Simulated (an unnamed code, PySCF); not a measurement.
Energy difference 4 R1 + R2 → 2 P1 + P2 + 2 P3, each structure at its B3LYP-D3(BJ)/def2-TZVP stationary point, reached from a drawn start (curvature not checked).
R1, H2 (SMILES [H][H]) (charge 0, multiplicity 1):
```xyz
2

H      0.0000     0.0000     0.3720
H      0.0000     0.0000    -0.3720
```
P1: HCl (SMILES Cl), charge 0, multiplicity 1.
P2, NH3 (SMILES N) (charge 0, multiplicity 1):
```xyz
4

N      0.0000     0.0000     0.2791
H      0.0000     0.9428    -0.0931
H      0.8165    -0.4714    -0.0931
H     -0.8165    -0.4714    -0.0931
```
P3: SiH4 (SMILES [SiH4]), charge 0, multiplicity 1.
R2: Cl2H5NSi2 (SMILES [SiH3]N[SiH](Cl)Cl), charge 0, multiplicity 1.

```tsv
level	reaction energy (kJ/mol)	minus MP2/CBS(cc-pV(T+d)Z, cc-pV(Q+d)Z) + ΔCCSD(T)/cc-pV(T+d)Z
SVWN5/def2-TZVPP	216.7	-16.9
revPBE-D3(BJ)/def2-TZVPP	229.5	-4.1
r2SCAN/def2-TZVPP	237.3	3.7
B3LYP-D3(BJ)/def2-TZVPP	227.0	-6.6
PBE0-D3(BJ)/def2-TZVPP	218.8	-14.7
BHLYP/def2-TZVPP	195.7	-37.9
CAM-B3LYP/def2-TZVPP	197.7	-35.8
CAM-B3LYP-D4/def2-TZVPP	216.7	-16.9
wB97M-V/def2-TZVPP	231.6	-1.9
B2PLYP/def2-TZVPP	215.4	-18.1
B2PLYP-D3(BJ)/def2-TZVPP	233.2	-0.3
B2PLYP-D4/def2-TZVPP	229.9	-3.6
MP2/cc-pV(Q+d)Z	263.3	29.8
MP2/CBS(cc-pV(T+d)Z, cc-pV(Q+d)Z) + ΔCCSD(T)/cc-pV(T+d)Z	233.5	0.0
```

 The comparison column counts from a level with limits of its own.

P less R. No zero-point or thermal terms. One arrangement of each flexible species, with no search for the lowest.

Cores are frozen in the correlated methods. CBS(a, b) extrapolates the correlation energy as X⁻³ and adds the Hartree–Fock energy of set b.

Programs: unnamed code (Gaussian basis) for Hartree–Fock, density functionals and correlated methods; PySCF for the D3/D4 terms. Each number belongs to the level named beside it.

The unnamed code is a quantum-chemistry and plane-wave program.
